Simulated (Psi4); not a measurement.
H2BClF2O (SMILES FB(F)Cl.O), singlet, at a GFN2-xTB geometry; BHHLYP/6-31G, TDA run with Psi4.

The Psi4 input:
```
memory 2 GB

molecule {
0 1
  B     0.23473785    0.04079648    0.24010257
  F     1.50646615   -0.35490125    0.07552885
  F    -0.06024322    0.36063891    1.50859213
  Cl   -0.51771766    0.96800932   -1.04863556
  O    -0.57505132   -1.59191385    0.16761570
  H    -0.91772013   -1.75162512    1.05843999
  H     0.12963532   -2.22484375   -0.03016275
symmetry c1
}

set basis 6-31g
set puream true
set save_jk true
set tdscf_states [5]
set tdscf_tda true
set d_convergence 1e-8

energy('td-bhhlyp')
print_variables()
```

Q: What does Psi4 print? Leave out banner, timings and long lists.

A: 
```
   => Loading Basis Set <=

    Name: 6-31G
    Role: ORBITAL
    Keyword: BASIS

         ---------------------------------------------------------
                                   SCF
               by Justin Turney, Rob Parrish, Andy Simmonett
                          and Daniel G. A. Smith
                              RKS Reference
         ---------------------------------------------------------

  ==> Geometry <==

    Molecular point group: c1
    Full point group: C1

    Geometry (in Angstrom), charge = 0, multiplicity = 1:

       Center              X                  Y                   Z               Mass
    ------------   -----------------  -----------------  -----------------  -----------------
         B            0.215479372566    -0.007624228860     0.242192361722    11.009305360000
         F            1.487207672566    -0.403321958860     0.077618641722    18.998403162730
         F           -0.079501697434     0.312218201140     1.510681921722    18.998403162730
         CL          -0.536976137434     0.919588611140    -1.046545768278    34.968852682000
         O           -0.594309797434    -1.640334558860     0.169705491722    15.994914619570
         H           -0.936978607434    -1.800045828860     1.060529781722     1.007825032230
         H            0.110376842566    -2.273264458860    -0.028072958278     1.007825032230

  Running in c1 symmetry.

  Rotational constants: A =      0.15927  B =      0.09777  C =      0.09346 [cm^-1]
  Rotational constants: A =   4774.92235  B =   2931.03061  C =   2801.83322 [MHz]
  Nuclear repulsion =  233.296646444020297

  Charge       = 0
  Multiplicity = 1
  Electrons    = 50
  Nalpha       = 25
  Nbeta        = 25

  ==> Algorithm <==

  SCF Algorithm Type is DF.
  DIIS enabled.
  MOM disabled.
  Fractional occupation disabled.
  Guess Type is SAD.
  Energy threshold   = 1.00e-06
  Density threshold  = 1.00e-08
  Integral threshold = 1.00e-12

  ==> Primary Basis <==

  Basis Set: 6-31G
    Blend: 6-31G
    Number of shells: 31
    Number of basis functions: 53
    Number of Cartesian functions: 53
    Spherical Harmonics?: true
    Max angular momentum: 1

  ==> DFT Potential <==

   => LibXC <=

    Version 7.1.2
    S. Lehtola, C. Steigemann, M. J. T. Oliveira, and M. A. L. Marques,  SoftwareX 7, 1–5 (2018) (10.1016/j.softx.2017.11.002)

   => Composite Functional: BHANDHLYP <=

    BHandHLYP Hyb-GGA Exchange-Correlation Functional

[...]
  @DF-RKS Final Energy:  -761.08325219074447
    Total Energy =                       -761.0832521907444743
[...]
     4        A->A (1 A)       0.40431         11.00175       -760.67895       0.0637          0.0658          0.0036          0.0051
     5        A->A (1 A)       0.40542         11.03208       -760.67783       0.0003          0.0003         -0.0025         -0.0029

Contributing excitations
Only contributions with abs(coeff) > 1.00e-01 will be printed:

Excited State    1 (1 A):   0.33849 au   134.61 nm f = 0.0016
  Sums of squares: Xssq =  1.000000e+00
     25a  ->  26a    -0.980237 (96.086%)
     25a  ->  28a    -0.149164 ( 2.225%)
     25a  ->  29a    -0.109040 ( 1.189%)

Excited State    2 (1 A):   0.34006 au   133.98 nm f = 0.0351
  Sums of squares: Xssq =  1.000000e+00
     24a  ->  26a     0.982836 (96.597%)
     24a  ->  29a     0.120897 ( 1.462%)

Excited State    3 (1 A):   0.37344 au   122.01 nm f = 0.0400
  Sums of squares: Xssq =  1.000000e+00
     19a  ->  26a    -0.205462 ( 4.221%)
     22a  ->  26a    -0.833963 (69.549%)
     23a  ->  26a     0.473893 (22.457%)

Excited State    4 (1 A):   0.40431 au   112.70 nm f = 0.0637
  Sums of squares: Xssq =  1.000000e+00
     18a  ->  26a    -0.117569 ( 1.382%)
     19a  ->  26a     0.172918 ( 2.990%)
     22a  ->  26a     0.412693 (17.032%)
     23a  ->  26a     0.808961 (65.442%)
     23a  ->  28a     0.173314 ( 3.004%)
     24a  ->  28a    -0.284241 ( 8.079%)

Excited State    5 (1 A):   0.40542 au   112.39 nm f = 0.0003
  Sums of squares: Xssq =  1.000000e+00
     25a  ->  26a     0.150758 ( 2.273%)
     25a  ->  28a    -0.983341 (96.696%)

******************************************************************************************
**********                               WARNING                                **********
**********       The names of excited state variables changed between 1.5       **********
**********     and 1.6. For a quick solution, remove the symmetry specifier     **********
**********   from the variable name. For full details, see 'Notes on Psivars'   **********
**********                        in the documentation.                         **********
******************************************************************************************

  Variable Map:
  ----------------------------------------------------------------------------
[...]
  Array Variable Map:
  ----------------------------------------------------------------------------
[...]
[...]
```
